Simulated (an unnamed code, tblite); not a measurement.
Removing and adding an electron: AlMe2(OAc) (C4H9AlO2). The state is a singlet with charge 0. Geometry: PBE-D4/def2-SVP. The unnamed code, gas phase; energy differences of separate SCF runs; the oxidised species was run as a doublet alone; the reduced species was run as a doublet alone.

```tsv
atom	x (Å)	y (Å)	z (Å)
Al1	0.6780	0.4776	-0.1791
C2	0.8908	2.0818	0.9265
H3	0.0688	2.2007	1.6626
H4	0.9160	3.0042	0.3076
H5	1.8437	2.0573	1.4976
C6	1.8649	-0.0925	-1.6304
H7	1.5769	-1.0797	-2.0476
H8	2.9202	-0.1707	-1.2922
H9	1.8540	0.6356	-2.4699
O10	-1.2011	0.1085	-0.5828
C11	-1.1393	-0.8497	0.2722
C12	-2.3362	-1.6897	0.5957
O13	-0.0094	-1.0341	0.8572
H14	-3.0097	-1.7544	-0.2776
H15	-2.8940	-1.2026	1.4223
H16	-2.0239	-2.6924	0.9380
```

The xTB rows come from tblite. B3LYP takes the VWN-RPA correlation. HOMO above LUMO, or a gap near zero within one spin, warns that the state may not be the lowest or that an electron is smeared out.

```tsv
level	−HOMO (eV)	vertical IE (eV)	−LUMO (eV)	vertical EA (eV)	HOMO–LUMO gap (eV)	IE − EA (eV)	remarks
GFN1-xTB	11.01	13.99	7.35	3.73	3.66	10.26	–
PBE-D4/def2-TZVPD	6.31	–	1.67	-0.43	4.64	–	HOMO above zero (-1 doublet), gap within one spin near zero (-1 doublet)
B3LYP-D4/def2-TZVP	7.33	9.56	0.84	–	6.49	–	–
PBE0-D4/def2-TZVP	7.54	9.53	0.54	–	7.00	–	–
```

(1) Estimate the rows for GFN2-xTB, PBE-D4/def2-TZVP, B3LYP-D4/def2-TZVPD, PBE0-D4/def2-TZVPD.

## Answers

(1) 
```csv
level,−HOMO (eV),vertical IE (eV),−LUMO (eV),vertical EA (eV),HOMO–LUMO gap (eV),IE − EA (eV),remarks
GFN2-xTB,9.78,12.91,7.13,3.36,2.65,9.55,–
PBE-D4/def2-TZVP,6.28,9.28,1.62,–,4.66,–,gap within one spin near zero (+1 doublet)
B3LYP-D4/def2-TZVPD,7.34,–,0.89,-0.50,6.46,–,HOMO above zero (-1 doublet)
PBE0-D4/def2-TZVPD,7.56,–,0.59,-0.61,6.97,–,HOMO above zero (-1 doublet)
```

Run but left out: HF/def2-SVP, MP2/def2-SVP, CCSD/def2-SVP, CCSD(T)/def2-SVP (flagged by the program: other roots).   A HOMO above zero means that the electron is unbound at that level or that self-interaction error raises the level; the energy of removing that electron tells which. Raw xTB energy differences between charge states are shifted by several eV; the methods need an empirical correction for them. A negative affinity means that the extra electron isn't bound; its size then hangs on the basis.

Wall times with 16 atoms in the input: PBE-D4/def2-TZVP single point in the unnamed code (2 runs), 3.2 to 7.5 s each on 4 threads; PBE0-D4/def2-TZVP single point in the unnamed code (2 runs), 4.3 to 11 s each on 4 threads; B3LYP-D4/def2-TZVP single point in the unnamed code (2 runs), 4.1 to 12 s each on 4 threads; PBE-D4/def2-TZVPD single point in the unnamed code (2 runs), 4.4 to 35 s each on 4 threads; B3LYP-D4/def2-TZVPD single point in the unnamed code (2 runs), 7.5 to 50 s each on 4 threads; PBE0-D4/def2-TZVPD single point in the unnamed code (2 runs), 7 to 71 s each on 4 threads. They ran on Arm Neoverse V2. Each time covers all that its run computed. The hosts were shared with other jobs. The unnamed code was a development build.
